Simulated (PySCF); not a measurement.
trans-dichloroethylene cation (C2H2Cl2), SMILES Cl/C=C/Cl (connectivity only; charge and spin as stated), charge +1, multiplicity 2. The structure is a stationary point at PBE0-D3(BJ)/def2-SVP. The multiplicity is an assumed one; other spin states were not compared.

Level of theory: PBE0-D3(BJ)/def2-SVP (PySCF).

Harmonic wavenumbers (cm⁻¹): 168, 248, 371, 845, 872, 967, 989, 1247, 1269, 1505, 3200, 3204. Rotational constants (GHz): 50.17, 1.594, 1.545; symmetry number 2.

**Question.** Work out the zero-point energy and the ideal-gas rigid-rotor harmonic-oscillator thermochemistry at 298.15 K and 1 atm.

**Answer.** ZPE = ½ Σ hcν = ½ × 14886 cm⁻¹ = 21.28 kcal/mol. H − E(el) = 24.70 kcal/mol. Entropy in cal/(mol K): translation 39.63, rotation 23.99, vibration 5.89, spin 1.38, total 70.88. G − E(el) = 3.57 kcal/mol. Cp = 15.46 cal/(mol K).
